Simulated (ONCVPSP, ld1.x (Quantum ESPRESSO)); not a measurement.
**Pseudopotentials across the periodic table**

Generated with ld1.x 7.5 (TM, RRKJ, ultrasoft, PAW), atompaw 4.2 or ONCVPSP 4.0.1. The cutoff is in Ry: for ld1.x and atompaw files where the sum of valence levels is converged to 10 mRy in a Bessel basis, for ONCV files where the hardest occupied wave has 1 mHa per electron of residual kinetic energy. The error is the largest all-electron minus pseudo excitation energy over each file’s own four to seven test configurations (ionisations up to +4, promotions, holes and added fractions of an electron), all of which were solved. The labels leave out finer settings (local radius, basis sizes, second energies), which also bear on the numbers. Spin-polarised tests are not counted. The rows are a selection from randomly drawn settings: files with unsolved tests, undetermined cutoffs or missed reference levels are left out.

| element | potential | cutoff (Ry) | largest error (meV) | bound ghosts |
| --- | --- | --- | --- | --- |
| Mo | ONCV, PBE, scalar-relativistic, rc 1.65/1.30/2.10 (spd), local smoothed, core correction yes, reference 4s2 4p6 4d4 5s2, qcut 5.8/7.4/7.8, projectors 2/2/3 | 46 | -8.9 | none |
| Sb | ONCV, PBEsol, fully relativistic, rc 1.15/1.30/1.35 (spd), local smoothed, core correction yes, reference 4s2 4p6 4d10 5s2 5p2, qcut 9.7/10.8/9.6, projectors 2/2/2 | 80 | -101 | none |
| Yb | PAW, LDA (PZ), scalar-relativistic, rc 1.90/2.70/3.55/0.85 (spdf), local smoothed, core correction yes, reference 4f14 5s2 5p6 5d0 6s0.5 6p0 | 300 | +9.0 | none |
| Cm | ONCV, LDA (Perdew-Wang 92), scalar-relativistic, rc 2.05/2.25/1.50/1.65 (spdf), local smoothed, core correction yes, reference 5d10 5f7 6s2 6p6 6d1, qcut 5.4/5.2/11.5/12.4, projectors 2/2/2/1 | 106 | +14 | none |

(1) Fill in the row for Se: ONCV, BLYP, fully relativistic, rc 1.40/1.55 (sp), local s, core correction yes, reference 4s2 4p4, qcut 4/4.9, projectors 0/2.

(2) Fill in the row for Bi: ONCV, LDA (Perdew-Wang 92), fully relativistic, rc 1.75/2.15/1.65 (spd), local smoothed, core correction yes, reference 5d10 6s1.5 6p3.5, qcut 3.1/3.4/11.2, projectors 2/2/2.

(3) Fill in the row for Mg: ONCV, PBE, scalar-relativistic, rc 1.40/0.75 (sp), local smoothed, core correction no, reference 2s2 2p6 3s1.5, qcut 7.6/23.2, projectors 2/2.

Results:

(1) cutoff 61 Ry, largest error -15 meV, bound ghosts: none.

(2) cutoff 62 Ry, largest error -15 meV, bound ghosts: none.

(3) cutoff 317 Ry, largest error +52 meV, bound ghosts: none.

Timing: 7 timed runs behind this took 3.4 to 9.2 s of wall time each (median 5.9 s), on one thread (processor not recorded).
